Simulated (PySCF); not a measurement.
Stationary points of LrSF

Computed with PySCF, PBE0, basis Lr Stuttgart RSC 1997 with ECP60, S def2-SVP, F def2-SVP (scalar-relativistic core potentials, no spin–orbit coupling, density fitting).

Relaxations began from a few typed shapes. The search is not exhaustive: other isomers or separated fragments can lie lower, and high-lying points may rest on an excited occupation.

```json
{"spin": "singlet", "group": "Cs", "bonds": "Lr–F 1.986 Å, Lr–S 2.304 Å", "angles": "F–Lr–S 110.6°", "imaginary modes (cm⁻¹)": "none", "ΔE (kJ/mol)": "0.0", "ΔE with ZPE (kJ/mol)": "0.0"}
{"spin": "singlet", "group": "C∞v", "bonds": "Lr–F 2.061 Å, Lr–S 2.367 Å", "angles": "F–Lr–S 180.0°", "imaginary modes (cm⁻¹)": "104i, 104i", "ΔE (kJ/mol)": "71.1", "ΔE with ZPE (kJ/mol)": "–"}
```

The lowest minimum found is the singlet Cs: Lr–F 1.986 Å, Lr–S 2.304 Å; F–Lr–S 110.6°.

Formally Lr is in oxidation state +3, d0. The polar-tensor charge on Lr, 1.40, is far below the formal one.

For the lowest minimum: spin–orbit coupling, left out here, can matter for elements this heavy.

Run times: of two timed runs behind this (inputs of 3 atoms), the shorter took 32 s of wall time and the longer 77 s, on 2 to 4 threads of Arm Neoverse V2 (where recorded). Some hosts were shared with other jobs.
